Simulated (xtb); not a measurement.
xtb input (GFN1-xTB):

```bash
xtb mol.xyz --gfn 1 --sp --chrg 0 --uhf 1
```
mol.xyz:
```
3

Ga     0.39713029    -0.00459403     0.42121933
Cl     0.98926004     0.33117172    -1.65455401
Cl    -1.71343880    -0.32279437     0.88644818
```

Output:

```
-----------------------------------------------------------
     |                   =====================                   |
     |                           x T B                           |
     |                   =====================                   |
     |                         S. Grimme                         |
     |          Mulliken Center for Theoretical Chemistry        |
     |                    University of Bonn                     |
      -----------------------------------------------------------

   xtb is free software: you can redistribute it and/or modify it under
   the terms of the GNU Lesser General Public License as published by
   the Free Software Foundation, either version 3 of the License, or
   (at your option) any later version.

   xtb is distributed in the hope that it will be useful,
   but WITHOUT ANY WARRANTY; without even the implied warranty of
   MERCHANTABILITY or FITNESS FOR A PARTICULAR PURPOSE.  See the
   GNU Lesser General Public License for more details.

   Cite this work as:
   * C. Bannwarth, E. Caldeweyher, S. Ehlert, A. Hansen, P. Pracht,
     J. Seibert, S. Spicher, S. Grimme, WIREs Comput. Mol. Sci., 2020, 11,
     e01493. DOI: 10.1002/wcms.1493

   for GFN2-xTB:
   * C. Bannwarth, S. Ehlert and S. Grimme., J. Chem. Theory Comput., 2019,
     15, 1652-1671. DOI: 10.1021/acs.jctc.8b01176
   for GFN1-xTB:
   * S. Grimme, C. Bannwarth, P. Shushkov, J. Chem. Theory Comput., 2017,
     13, 1989-2009. DOI: 10.1021/acs.jctc.7b00118
   for GFN0-xTB:
   * P. Pracht, E. Caldeweyher, S. Ehlert, S. Grimme, ChemRxiv, 2019, preprint.
     DOI: 10.26434/chemrxiv.8326202.v1
   for GFN-FF:
   * S. Spicher and S. Grimme, Angew. Chem. Int. Ed., 2020, 59, 15665-15673.
     DOI: 10.1002/anie.202004239

   for ALPB and GBSA implicit solvation:
   * S. Ehlert, M. Stahn, S. Spicher, S. Grimme, J. Chem. Theory Comput.,
     2021, 17, 4250-4261. DOI: 10.1021/acs.jctc.1c00471

   for ddCOSMO and CPCM-X implicit solvation:
   * M. Stahn, S. Ehlert, S. Grimme, J. Phys. Chem. A,
     2023, XX, XXXX-XXXX. DOI: 10.1021/acs.jpca.3c04382

   for DFT-D4:
   * E. Caldeweyher, C. Bannwarth and S. Grimme, J. Chem. Phys., 2017,
     147, 034112. DOI: 10.1063/1.4993215
   * E. Caldeweyher, S. Ehlert, A. Hansen, H. Neugebauer, S. Spicher,
     C. Bannwarth and S. Grimme, J. Chem. Phys., 2019, 150, 154122.
     DOI: 10.1063/1.5090222
   * E. Caldeweyher, J.-M. Mewes, S. Ehlert and S. Grimme, Phys. Chem. Chem. Phys.
     2020, 22, 8499-8512. DOI: 10.1039/D0CP00502A

   for sTDA-xTB:
   * S. Grimme and C. Bannwarth, J. Chem. Phys., 2016, 145, 054103.
     DOI: 10.1063/1.4959605

   in the mass-spec context:
   * V. Asgeirsson, C. Bauer and S. Grimme, Chem. Sci., 2017, 8, 4879.
     DOI: 10.1039/c7sc00601b
   * J. Koopman and S. Grimme, ACS Omega 2019, 4, 12, 15120-15133.
     DOI: 10.1021/acsomega.9b02011

   for metadynamics refer to:
   * S. Grimme, J. Chem. Theory Comput., 2019, 155, 2847-2862
     DOI: 10.1021/acs.jctc.9b00143

   for SPH calculations refer to:
   * S. Spicher and S. Grimme, J. Chem. Theory Comput., 2021, 17, 1701-1714
     DOI: 10.1021/acs.jctc.0c01306

   for ONIOM refer to:
   * C. Plett, A. Katbashev, S. Ehlert, S. Grimme, M. Bursch,
     Phys. Chem. Chem. Phys., 2023, 25, 17860-17868. DOI: 10.1039/D3CP02178E

   for DIPRO refer to:
   * J. Kohn, N. Gildemeister, S. Grimme, D. Fazzi, A. Hansen,
     J. Chem. Phys., 2023, just accepted.

   for PTB refer to:
   * S. Grimme, M. Mueller, A. Hansen, J. Chem. Phys., 2023, 158, 124111.
     DOI: 10.1063/5.0137838

   with help from (in alphabetical order)
   P. Atkinson, C. Bannwarth, F. Bohle, G. Brandenburg, E. Caldeweyher
   M. Checinski, S. Dohm, S. Ehlert, S. Ehrlich, I. Gerasimov, C. Hölzer
   A. Katbashev, J. Kohn, J. Koopman, C. Lavigne, S. Lehtola, F. März, M. Müller,
   F. Musil, H. Neugebauer, J. Pisarek, C. Plett, P. Pracht, F. Pultar,
   J. Seibert, P. Shushkov, S. Spicher, M. Stahn, M. Steiner, T. Strunk,
   J. Stückrath, T. Rose, and J. Unsleber

   ID    Z sym.   atoms
    1   31 Ga     1
    2   17 Cl     2, 3

           -------------------------------------------------
          |                Calculation Setup                |
           -------------------------------------------------

           -------------------------------------------------
          |                 G F N 1 - x T B                 |
           -------------------------------------------------

        Reference                      10.1021/acs.jctc.7b00118
      * Hamiltonian:
        H0-scaling (s, p, d)           1.850000    2.250000    2.000000
        zeta-weighting                 0.000000
      * Dispersion:
        s8                             2.400000
        a1                             0.630000
        a2                             5.000000
        s9                             0.000000
      * Repulsion:
        kExp                           1.500000
        rExp                           1.000000
      * Coulomb:
        alpha                          2.000000
        third order                    atomic
        anisotropic                    false
      * Halogen bond correction:
        rad-scale                      1.300000
        damping                        0.440000

          ...................................................
          :                      SETUP                      :
          :.................................................:
          :  # basis functions                  30          :
          :  # atomic orbitals                  27          :
          :  # shells                            9          :
          :  # electrons                        17          :
          :  # halogen bonds                     0          :
          :  max. iterations                   250          :
          :  Hamiltonian                  GFN1-xTB          :
          :  restarted?                      false          :
          :  GBSA solvation                  false          :
          :  PC potential                    false          :
          :  electronic temp.          300.0000000     K    :
          :  accuracy                    1.0000000          :
          :  -> integral cutoff          0.2500000E+02      :
          :  -> integral neglect         0.1000000E-07      :
          :  -> SCF convergence          0.1000000E-05 Eh   :
          :  -> wf. convergence          0.2000000E-04 e    :
          :  Broyden damping             0.4000000          :
          :  net charge                          0          :
          :  unpaired electrons                  1          :
          ...................................................

 iter      E             dE          RMSdq      gap      omega  full diag
   1     -9.9100860 -0.991009E+01  0.328E+00    5.31       0.0  T
   2     -9.9119418 -0.185571E-02  0.207E+00    5.41       1.0  T
   3     -9.9119503 -0.853541E-05  0.285E-01    5.43       1.0  T
   4     -9.9119705 -0.202434E-04  0.860E-03    5.41       6.7  T
   5     -9.9119705 -0.245475E-08  0.266E-03    5.41      21.7  T
   6     -9.9119705 -0.950742E-10  0.766E-05    5.41     753.6  T
   7     -9.9119705  0.113687E-12  0.101E-05    5.41    5714.6  T

   *** convergence criteria satisfied after 7 iterations ***

         #    Occupation            Energy/Eh            Energy/eV
      -------------------------------------------------------------
         1        2.0000           -0.9053131             -24.6348
       ...           ...                  ...                  ...
         3        2.0000           -0.5552174             -15.1082
         4        2.0000           -0.4883226             -13.2879
         5        2.0000           -0.4819591             -13.1148
         6        2.0000           -0.4794501             -13.0465
         7        2.0000           -0.4727508             -12.8642
         8        2.0000           -0.4641939             -12.6314
         9        1.0000           -0.3656446              -9.9497 (HOMO)
        10                         -0.1667703              -4.5381 (LUMO)
        11                         -0.1083271              -2.9477
        12                         -0.0717261              -1.9518
        13                         -0.0556601              -1.5146
        14                         -0.0551207              -1.4999
       ...                                ...                  ...
        27                          0.4305726              11.7165
      -------------------------------------------------------------
                  HL-Gap            0.1988743 Eh            5.4116 eV
             Fermi-level           -0.3405634 Eh           -9.2672 eV

 SCC (total)                   0 d,  0 h,  0 min,  0.008 sec
 SCC setup                      ...        0 min,  0.000 sec (  1.982%)
 Dispersion                     ...        0 min,  0.000 sec (  1.393%)
 classical contributions        ...        0 min,  0.000 sec (  0.521%)
 integral evaluation            ...        0 min,  0.002 sec ( 28.767%)
 iterations                     ...        0 min,  0.002 sec ( 30.954%)
 molecular gradient             ...        0 min,  0.002 sec ( 31.202%)
 printout                       ...        0 min,  0.000 sec (  4.805%)

         :::::::::::::::::::::::::::::::::::::::::::::::::::::
         ::                     SUMMARY                     ::
         :::::::::::::::::::::::::::::::::::::::::::::::::::::
         :: total energy              -9.902512102731 Eh    ::
         :: gradient norm              0.026185590142 Eh/a0 ::
         :: HOMO-LUMO gap              5.411645044136 eV    ::
         ::.................................................::
         :: SCC energy                -9.911970535952 Eh    ::
         :: -> electrostatic           0.003210946906 Eh    ::
         :: repulsion energy           0.010424466393 Eh    ::
         :: dispersion energy         -0.000966033172 Eh    ::
         :: halogen bond corr.         0.000000000000 Eh    ::
         :: add. restraining           0.000000000000 Eh    ::
         :: total charge               0.000000000000 e     ::
         :::::::::::::::::::::::::::::::::::::::::::::::::::::

           -------------------------------------------------
          |                Property Printout                |
           -------------------------------------------------

    * Orbital Energies and Occupations

         #    Occupation            Energy/Eh            Energy/eV
      -------------------------------------------------------------
         1        2.0000           -0.9053131             -24.6348
         2        2.0000           -0.8998949             -24.4874
         3        2.0000           -0.5552174             -15.1082
         4        2.0000           -0.4883226             -13.2879
         5        2.0000           -0.4819591             -13.1148
         6        2.0000           -0.4794501             -13.0465
         7        2.0000           -0.4727508             -12.8642
         8        2.0000           -0.4641939             -12.6314
         9        1.0000           -0.3656446              -9.9497 (HOMO)
        10                         -0.1667703              -4.5381 (LUMO)
        11                         -0.1083271              -2.9477
        12                         -0.0717261              -1.9518
        13                         -0.0556601              -1.5146
        14                         -0.0551207              -1.4999
        15                         -0.0408048              -1.1104
        16                         -0.0339382              -0.9235
        17                         -0.0330715              -0.8999
        18                         -0.0319261              -0.8688
        19                         -0.0284833              -0.7751
Note: The following floating-point exceptions are signalling: IEEE_DENORMAL
normal termination of xtb
        20                         -0.0283008              -0.7701
       ...                                ...                  ...
        27                          0.4305726              11.7165
      -------------------------------------------------------------
                  HL-Gap            0.1988743 Eh            5.4116 eV
             Fermi-level           -0.3405634 Eh           -9.2672 eV

  Mulliken/CM5 charges         n(s)   n(p)   n(d)
     1Ga    0.34616  0.33094   1.492  0.762  0.400
     2Cl   -0.17308 -0.16547   1.896  5.274  0.003
     3Cl   -0.17308 -0.16547   1.896  5.274  0.003

Wiberg/Mayer (AO) data.
largest (>0.10) Wiberg bond orders for each atom

 ---------------------------------------------------------------------------
     #   Z sym  total        # sym  WBO       # sym  WBO       # sym  WBO
 ---------------------------------------------------------------------------
     1  31 Ga   2.449 --     3 Cl   1.225     2 Cl   1.225
     2  17 Cl   1.338 --     1 Ga   1.225     3 Cl   0.113
     3  17 Cl   1.338 --     1 Ga   1.225     2 Cl   0.113
 ---------------------------------------------------------------------------

Topologies differ in total number of bonds
Writing topology from bond orders to xtbtopo.mol

 dipole moment from electron density (au)
     X       Y       Z
   0.9584  -0.0111   1.0165  total (Debye):    3.551

           -------------------------------------------------
          | TOTAL ENERGY               -9.902512102731 Eh   |
          | GRADIENT NORM               0.026185590142 Eh/α |
          | HOMO-LUMO GAP               5.411645044136 eV   |
           -------------------------------------------------

------------------------------------------------------------------------
------------------------------------------------------------------------
 total:
 SCF:
```
